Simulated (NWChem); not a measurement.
```csv
,SMILES,formula,geometry optimised at
A,[SiH]1(F)N=CC=N1,C2H3FN2Si,B3LYP/6-31G* (spherical d)
B,C[Si](N)(F)Cl,CH5ClFNSi,B3LYP/6-31G* (spherical d)
C,CC(=O)[SiH2]F,C2H5FOSi,B3LYP/6-31G* (spherical d)
D,C=C(F)[SiH2]O,C2H5FOSi,B3LYP/6-31G* (spherical d)
```

Rank by solvation free energy in water, lowest first, as NWChem gives it at B3LYP/6-31G* with SMD on gas-phase geometries. Flexible species stand in one conformer each, which need not be the lowest.

A (-5.0 kcal/mol), B (-3.3 kcal/mol), D (-2.5 kcal/mol), C (-1.4 kcal/mol)
